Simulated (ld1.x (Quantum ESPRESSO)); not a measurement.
## Cutoff test, silicon, RRKJ

```json
{"Element": "silicon (Si)", "Generator": "ld1.x (Quantum ESPRESSO) 7.5", "Type": "norm-conserving RRKJ (Kleinman–Bylander form)", "Functional": "PBE", "Relativity": "scalar-relativistic", "Frozen core": "[He]", "Valence charge": "12", "Reference configuration": "2s2 2p6 3s1.75 3p2.25", "Partial waves": "2p (bound): rc 1.00 bohr; 2s (bound): rc 0.75 bohr", "Local potential": "the s channel", "Core correction": "none"}
```

Occupied shells without a wave of their own: 3p, 3s. They enter only through the test configuration that unscreens the potential.

The pseudo-atom Hamiltonian at the reference potential is diagonalised in spherical Bessel functions j_l(qr) that vanish at 20 bohr, with q² up to the cutoff. All-electron valence levels (Ry): 2p -7.0546, 3p -0.3112, 2s -10.2844, 3s -0.8091.

Question: How do the lowest levels (Ry) of each channel move with the cutoff, and are there ghosts?

Answer:

```json
{"cutoff (Ry)": "8", "p #1": "-1.0594", "p #2": "-0.0080", "p #3": "0.0813", "s #1": "-6.8161", "s #2": "-0.4303", "s #3": "-0.0004", "d #1": "0.0546", "d #2": "0.1315", "f #1": "0.1095", "f #2": "0.2331", "Σ f·Δε (mRy)": "44256.8"}
{"cutoff (Ry)": "18", "p #1": "-2.1041", "p #2": "-0.0531", "p #3": "0.0574", "s #1": "-9.3176", "s #2": "-0.6835", "s #3": "-0.0197", "d #1": "0.0543", "d #2": "0.1302", "f #1": "0.1095", "f #2": "0.2331", "Σ f·Δε (mRy)": "32441.4"}
{"cutoff (Ry)": "35", "p #1": "-3.8673", "p #2": "-0.1377", "p #3": "0.0396", "s #1": "-10.1576", "s #2": "-0.8041", "s #3": "-0.0286", "d #1": "0.0542", "d #2": "0.1296", "f #1": "0.1095", "f #2": "0.2331", "Σ f·Δε (mRy)": "19780.7"}
{"cutoff (Ry)": "55", "p #1": "-5.4735", "p #2": "-0.2174", "p #3": "0.0310", "s #1": "-10.2277", "s #2": "-0.8257", "s #3": "-0.0302", "d #1": "0.0541", "d #2": "0.1295", "f #1": "0.1095", "f #2": "0.2331", "Σ f·Δε (mRy)": "9786.1"}
{"cutoff (Ry)": "90", "p #1": "-6.8464", "p #2": "-0.2861", "p #3": "0.0256", "s #1": "-10.2501", "s #2": "-0.8265", "s #3": "-0.0303", "d #1": "0.0541", "d #2": "0.1294", "f #1": "0.1095", "f #2": "0.2331", "Σ f·Δε (mRy)": "1347.8"}
{"cutoff (Ry)": "140", "p #1": "-7.0533", "p #2": "-0.2976", "p #3": "0.0248", "s #1": "-10.2805", "s #2": "-0.8283", "s #3": "-0.0304", "d #1": "0.0541", "d #2": "0.1294", "f #1": "0.1095", "f #2": "0.2331", "Σ f·Δε (mRy)": "17.0"}
{"cutoff (Ry)": "230", "p #1": "-7.0545", "p #2": "-0.2977", "p #3": "0.0248", "s #1": "-10.2830", "s #2": "-0.8287", "s #3": "-0.0304", "d #1": "0.0541", "d #2": "0.1294", "f #1": "0.1095", "f #2": "0.2331", "Σ f·Δε (mRy)": "3.2"}
{"cutoff (Ry)": "400", "p #1": "-7.0546", "p #2": "-0.2977", "p #3": "0.0248", "s #1": "-10.2844", "s #2": "-0.8288", "s #3": "-0.0304", "d #1": "0.0541", "d #2": "0.1294", "f #1": "0.1095", "f #2": "0.2331", "Σ f·Δε (mRy)": "0.0"}
```

Result: no extra level below or beside the all-electron valence levels (p, s, d, f tested); 10 mRy is reached at 160 Ry and 1 mRy at 300 Ry.

Its largest configuration-test error is -894 meV.

The calculation behind this needed 1.3 s (wall time) on one thread (processor not recorded).
